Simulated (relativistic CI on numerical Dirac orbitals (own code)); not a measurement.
Mt107+: sensitivity of the levels to the model

Base calculation: Dirac-Coulomb-Breit CI, separate exchange-only KLI orbitals for each configuration, model QED, unscaled Slater integrals.

Configurations in the expansion: 1s2, 1s.2s, 1s.2p, 1s.3s, 1s.3p, 1s.3d, 1s.4s, 1s.4p, 1s.4d, 1s.4f, 1s.5s, 1s.5p, 1s.5d, 1s.5f, 1s.5g, 1s.6s, 1s.6p, 1s.6d, 2s2. Levels of other configurations are missing.

Variants: (1) QED terms removed. Shifts of the energy above 1s2 1S_0, in eV, for the lowest level and the first level of each name with at least 55 % of one term (blank where a level changes its place among those of its configuration and J or its character, or is not in the variant):

| Level | Base | Δ(1) |
| --- | --- | --- |
| 1s2 1S_0 | 0 | 0 |
| 1s.2s 3S_1 | 144496 | +374 |
| 1s.2p 3P°_1 | 144565 | +440 |
| 1s.2p 3P°_0 | 144816 | +440 |
| 1s.2s 1S_0 | 144932 | +374 |
| 1s.2p 3P°_2 | 155050 | +449 |
| 1s.2p 1P°_1 | 155125 | +449 |
| 1s.3s 3S_1 | 174641 | +445 |
| 1s.3p 3P°_1 | 174650 | +465 |
| 1s.3p 3P°_0 | 174711 | +465 |
| 1s.3s 1S_0 | 174754 | +444 |
| 1s.3p 3P°_2 | 177777 | +466 |
| 1s.3d 3D_2 | 177780 | +473 |
| 1s.3d 3D_1 | 177794 | +473 |
| 1s.3p 1P°_1 | 177802 | +466 |
| 1s.3d 3D_3 | 178465 | +472 |
| 1s.3d 1D_2 | 178473 | +472 |
| 1s.4s 3S_1 | 184674 | +462 |
| 1s.4p 3P°_1 | 184676 | +470 |
| 1s.4p 3P°_0 | 184700 | +470 |
| 1s.4s 1S_0 | 184719 | +461 |
| 1s.4p 3P°_2 | 185968 | +470 |

At this charge energies of transitions that change n are usually good to better than 1 %, and those within a shell (Δn = 0) to a few per cent.

Ionisation energy from the two ground configurations alone: base 196413 eV; QED terms removed 196888 eV. The NIST ASD value (theoretical) is 196392 eV.

LS names give the leading component of a level, which can be under half, so a name can repeat, a term be missing and a line seem to break the LS rules.

Timing: of two timed runs behind this, the shorter took 0.25 s of wall time and the longer 2.1 s, on one thread (processor not recorded).
